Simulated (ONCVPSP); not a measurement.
promethium: ONCV pseudisation with PBE, scalar-relativistic reference atom.

Input for ONCVPSP 4.0.1:

```
# ATOM AND REFERENCE CONFIGURATION
# atsym  z   nc   nv     iexc    psfile
  Pm 61.00   11    3        4      upf
#
#   n    l    f
    1    0    2.00
    2    0    2.00
    2    1    6.00
    3    0    2.00
    3    1    6.00
    3    2   10.00
    4    0    2.00
    4    1    6.00
    4    2   10.00
    5    0    2.00
    5    1    6.00
    4    3    4.50
    5    2    0.50
    6    0    2.00
#
# PSEUDOPOTENTIAL AND OPTIMIZATION
# lmax
    3
#
#   l,   rc,      ep,       ncon, nbas, qcut
    0    3.50    0.00    3    7    1.80
    1    3.40    0.28    5   10    2.40
    2    2.25    0.00    4    7    4.80
    3    1.60    0.00    4    8    8.70
#
# LOCAL POTENTIAL
# lloc, lpopt,  rc(5),   dvloc0
    4    5    1.15   -1.00
#
# VANDERBILT-KLEINMAN-BYLANDER PROJECTORs
# l, nproj, debl
    0    2    3.80
    1    3    0.50
    2    1    2.30
    3    2    3.20
#
# MODEL CORE CHARGE
# icmod, fcfact, rcfact
    2    0.30    1.00
#
# LOG DERIVATIVE ANALYSIS
# epsh1, epsh2, depsh
   -2.00    5.00    0.02
#
# OUTPUT GRID
# rlmax, drl
    6.00    0.01
#
# TEST CONFIGURATIONS
# ncnf
    4
# nvcnf
#   n    l    f
    3
    4    3    5.00
    5    2    0.00
    6    0    2.00
#
    3
    4    3    5.00
    5    2    0.00
    6    0    1.00
#
    3
    4    3    5.00
    5    2    0.00
    6    0    0.00
#
    4
    4    3    5.00
    5    2    0.00
    6    0    0.00
    6    1    2.00
#
```

Command:

```bash
oncvpsp.x < Pm.dat > Pm.out
```

The program printed (shortened: citation, most of the input echo, consistency checks and plot data are left out):

```
ONCVPSP  (Optimized Norm-Conservinng Vanderbilt PSeudopotential)
scalar-relativistic version 4.0.1

#   n    l    f        energy (Ha)
    1    0    2.00    -1.6547253E+03
    2    0    2.00    -2.6913283E+02
    2    1    6.00    -2.4034016E+02
    3    0    2.00    -5.8792515E+01
    3    1    6.00    -4.9753260E+01
    3    2   10.00    -3.7369069E+01
    4    0    2.00    -1.1785632E+01
    4    1    6.00    -8.8174070E+00
    4    2   10.00    -4.6253905E+00
    5    0    2.00    -1.5993367E+00
    5    1    6.00    -8.8205528E-01
    4    3    4.50    -1.7151366E-01
    5    2    0.50    -8.5201174E-02
    6    0    2.00    -1.3805491E-01

Reference configufation results
  iterations    31
  all-electron total energy (Ha)   -1.00205409D+04

Begin loop to  construct optimized pseudo wave functions
and semi-local pseudopoentials for all angular momenta

   Wellstate for l =  0  n = 10
     eigenvalue =   3.6619
     asymptotic potential =   4.1619
     half-point radius =  5.7659

Calculating optimized projector #   1

 for l=   0

    Fraction of norm inside rc  0.334535
    Optimizing pswf for qcut=   1.80 a_B^-1,  ecut=   1.62 Ha
    Residual kinetic energy error=  4.92D-04 Ha

    Energy error per electron        Cutoff
         Ha          eV             Ha
         0.01000     0.27211        0.74
         0.00100     0.02721        1.52
         0.00010     0.00272        5.02
         0.00001     0.00027       11.88

Calculating optimized projector #   2

 for l=   0

    Fraction of norm inside rc  0.165038
    Optimizing pswf for qcut=   1.80 a_B^-1,  ecut=   1.62 Ha
    Residual kinetic energy error=  5.73D-01 Ha

    Energy error per electron        Cutoff
         Ha          eV             Ha
         0.01000     0.27211       17.67
         0.00100     0.02721       35.30
         0.00010     0.00272       80.87

WARNING wellstate: moderately localized bound state found for n= 6 l=  1
WARNING scattering state with energy  0.05000000
WARNING will be used for the first projector

   Wellstate for l =  1  n =  6
     eigenvalue =   0.0500
     asymptotic potential =   0.5500
     half-point radius =  5.9395

   Wellstate for l =  1  n =  7
     eigenvalue =   0.5500
     asymptotic potential =   1.0500
     half-point radius =  6.5219

   Wellstate for l =  1  n =  8
     eigenvalue =   1.0500
     asymptotic potential =   1.5500
     half-point radius =  7.0828

Calculating optimized projector #   1

 for l=   1

    Fraction of norm inside rc  0.265924
    Optimizing pswf for qcut=   2.41 a_B^-1,  ecut=   2.89 Ha
    Residual kinetic energy error=  2.87D-03 Ha

    Energy error per electron        Cutoff
         Ha          eV             Ha
         0.01000     0.27211        0.90
         0.00100     0.02721       11.47
         0.00010     0.00272       27.56
         0.00001     0.00027       30.68

Calculating optimized projector #   2

 for l=   1

    Fraction of norm inside rc  0.290495
    Optimizing pswf for qcut=   2.41 a_B^-1,  ecut=   2.89 Ha
    Residual kinetic energy error=  6.36D-03 Ha

    Energy error per electron        Cutoff
         Ha          eV             Ha
         0.01000     0.27211        2.64
         0.00100     0.02721       13.09
         0.00010     0.00272       34.24
         0.00001     0.00027       38.26

Calculating optimized projector #   3

 for l=   1

    Fraction of norm inside rc  0.192885
    Optimizing pswf for qcut=   2.41 a_B^-1,  ecut=   2.89 Ha
    Residual kinetic energy error=  3.10D-02 Ha

    Energy error per electron        Cutoff
         Ha          eV             Ha
         0.01000     0.27211        3.71
         0.00100     0.02721       12.50
         0.00010     0.00272       41.50
         0.00001     0.00027       46.58

Calculating optimized projector #   1

 for l=   2

    Fraction of norm inside rc  0.336410
    Optimizing pswf for qcut=   4.80 a_B^-1,  ecut=  11.54 Ha
    Residual kinetic energy error=  1.53D-06 Ha

    Energy error per electron        Cutoff
         Ha          eV             Ha
         0.01000     0.27211        4.97
         0.00100     0.02721        7.00
         0.00010     0.00272        8.71
         0.00001     0.00027       10.26

   Wellstate for l =  3  n =  6
     eigenvalue =   3.0285
     asymptotic potential =   3.5285
     half-point radius =  3.0187

Calculating optimized projector #   1

 for l=   3

    Fraction of norm inside rc  0.869965
    Optimizing pswf for qcut=   8.71 a_B^-1,  ecut=  37.95 Ha
    Residual kinetic energy error=  3.13D-03 Ha

    Energy error per electron        Cutoff
         Ha          eV             Ha
         0.01000     0.27211       34.90
         0.00100     0.02721       68.35
         0.00010     0.00272      108.67
         0.00001     0.00027      167.85

Calculating optimized projector #   2

 for l=   3

    Fraction of norm inside rc  0.179024
    Optimizing pswf for qcut=   8.71 a_B^-1,  ecut=  37.95 Ha
    Residual kinetic energy error=  2.09D-02 Ha

    Energy error per electron        Cutoff
         Ha          eV             Ha
         0.01000     0.27211       43.31
         0.00100     0.02721      122.25
         0.00010     0.00272      139.86
         0.00001     0.00027      178.13

Construct Vanderbilt / Kleinmman-Bylander projectors

B matrix Hermiticity error, ll=   0
   1   2   -7.2083E-05

  Orthonormal projector coefficients  1.3079E+01  7.6899E-01

B matrix Hermiticity error, ll=   1
   1   2    1.9339E-05
   1   3   -3.6993E-05
   2   3    2.2358E-05

  Orthonormal projector coefficients  1.0675E+01 -1.0072E+01  1.3292E+00

B matrix Hermiticity error, ll=   3
   1   2   -4.9385E-04

  Orthonormal projector coefficients -9.3007E+00 -4.4020E+00

Model core correction analysis
  based on d2Exc/dn_idn_j

d2excae - all-electron derivatives

   -1.860914D-02   -3.670028D-03   -1.427572D-03
   -3.669872D-03   -1.749660D-02   -1.546017D-02
   -1.427328D-03   -1.545553D-02   -2.504413D-02

d2excps - pseudofunction derivatives with no core correction

   -6.302682D-02   -1.026733D-02   -1.692068D-03
   -1.026572D-02   -3.230785D-02   -2.037816D-02
   -1.691952D-03   -2.037424D-02   -2.687574D-02

rms 2nd derivative error    1.609420E-02

amplitude prefactor, scale prefactor
   13.5699    1.1149

d2excps - pseudofunction derivatives with core correction

   -5.577492D-02   -6.716084D-03   -1.137736D-03
   -6.715760D-03   -2.161159D-02   -1.689668D-02
   -1.137299D-03   -1.689105D-02   -2.582683D-02

rms 2nd derivative error    1.256843E-02

Pseudoatom total energy  -12.651759

Diagnostic tests using Vanderbilt-Kleinman-Bylander pseudopotentials
  1 or more projectors used as specified by nproj input data

   l    rcore       rmatch      e in        delta e   norm test  slope test

   0   3.5161093   3.6228660  -0.1380549   0.0000114   1.0001819   0.9920466
run_diag: lschvkbbe ERROR   2   3   0  60  3.66194510E+00  3.24575059E+00
   0   3.5161093   3.6228660   3.6619451  -0.4161945  32.4631868   1.5858309

   1   3.4124985   3.5161093   0.0500000   0.0000008   1.0000569   1.0000569
run_diag: lschvkbbe ERROR   2   2   1  60  5.49999994E-01  4.44999995E-01
   1   3.4124985   3.5161093   0.5500000  -0.1050000   0.0274900   0.0441860
run_diag: lschvkbbe ERROR   3   2   1  60  1.05000000E+00  8.95000002E-01
   1   3.4124985   3.5161093   1.0500000  -0.1550000   0.0054789   0.0751799

   2   2.2584568   2.3270285  -0.0852012   0.0000012   1.0000035   1.0000062

   3   1.6059311   1.6546906  -0.1715137  -0.0000021   1.0001939   1.0001881
   3   1.6059311   1.6546906   3.0284864   0.0000950   1.0001981   1.0001981

 Testing for bound ghosts
   n   l    E NL Schr. Eq   E Basis Diag.   E Cutoff

       0                       -6.841717     15.08  WARNING - GHOST(-)
   1   0       -0.138044       -0.137117     15.08

       1                       -0.880809     52.75  WARNING - GHOST(-)
   2   1       -0.047522       -0.038244     52.75

   3   2       -0.085200       -0.075764     35.88

   4   3       -0.171516       -0.170506    150.89

 Testing for highly-localized positive-energy ghosts
       l    <radius>/rc     E Basis Diag.   E Cutoff

       1        0.193444        2.269793     52.75  WARNING - GHOST(+)

       1        0.658530       15.235950     52.75  WARNING - GHOST(+)

Test configuration 0

   n   l     f        eae           eps        diff
   1   0  2.0000-1654.72530026
   2   0  2.0000 -269.13283168
   2   1  6.0000 -240.34015659
   3   0  2.0000  -58.79251513
   3   1  6.0000  -49.75325972
   3   2 10.0000  -37.36906911
   4   0  2.0000  -11.78563239
   4   1  6.0000   -8.81740696
   4   2 10.0000   -4.62539047
   5   0  2.0000   -1.59933671
   5   1  6.0000   -0.88205528
   4   3  4.5000   -0.17151366   -0.17151579   -2.13D-06
   5   2  0.5000   -0.08520117   -0.08520000    1.17D-06
   6   0  2.0000   -0.13805491   -0.13804353    1.14D-05

    Total energies and differences
      AE_ref= -1.00205409D+04  AE_tst= -1.00205409D+04  dif=  0.00D+00
      PS_ref= -1.26517590D+01  PS_tst= -1.26517590D+01  dif=  0.00D+00
      PSP excitation error=  0.00D+00

Test configuration 1

psatom: WARNING lschvkbb convergence error n,l,iter=   4   3   1
ea(ii),et,emin,emax -7.911754E-02 -7.120579E-02 -7.120579E-02 -7.120579E-02
run_config: WARNING for fully non-local PS atom, stg. 2
 WARNING no output for configuration 2

Test configuration 2

   n   l     f        eae           eps        diff
   1   0  2.0000-1654.84206481
   2   0  2.0000 -269.23945491
   2   1  6.0000 -240.44835770
   3   0  2.0000  -58.88320793
   3   1  6.0000  -49.84428540
   3   2 10.0000  -37.46161838
   4   0  2.0000  -11.88371309
   4   1  6.0000   -8.91833773
   4   2 10.0000   -4.73143928
   5   0  2.0000   -1.76174429
   5   1  6.0000   -1.05558697
   4   3  5.0000   -0.29959367   -0.28415784    1.54D-02
   6   0  1.0000   -0.30540533   -0.30427654    1.13D-03

    Total energies and differences
      AE_ref= -1.00205409D+04  AE_tst= -1.00203499D+04  dif=  1.91D-01
      PS_ref= -1.26517590D+01  PS_tst= -1.24585298D+01  dif=  1.93D-01
      PSP excitation error= -2.30D-03

Test configuration 3

psatom: WARNING lschvkbb convergence error n,l,iter=   1   0  40
ea(ii),et,emin,emax -3.923415E-01 -4.007381E-01 -4.007381E-01 -4.007381E-01
run_config: WARNING for fully non-local PS atom, stg. 1
 WARNING no output for configuration 4

Test configuration 4

psatom: WARNING lschvkbb convergence error n,l,iter=   1   0  40
ea(ii),et,emin,emax -3.923415E-01 -4.007381E-01 -4.007381E-01 -4.007381E-01
run_config: WARNING for fully non-local PS atom, stg. 1
 WARNING no output for configuration 5
```

Note: ghosts flagged at negative energy: s at -186.2 eV, p at -24.0 eV; GHOST(+) flagged for p at 61.8 eV, p at 414.6 eV. A true bound ghost makes a file unfit for plane-wave use.

The run took about 4.5 s on one core of a shared server CPU.
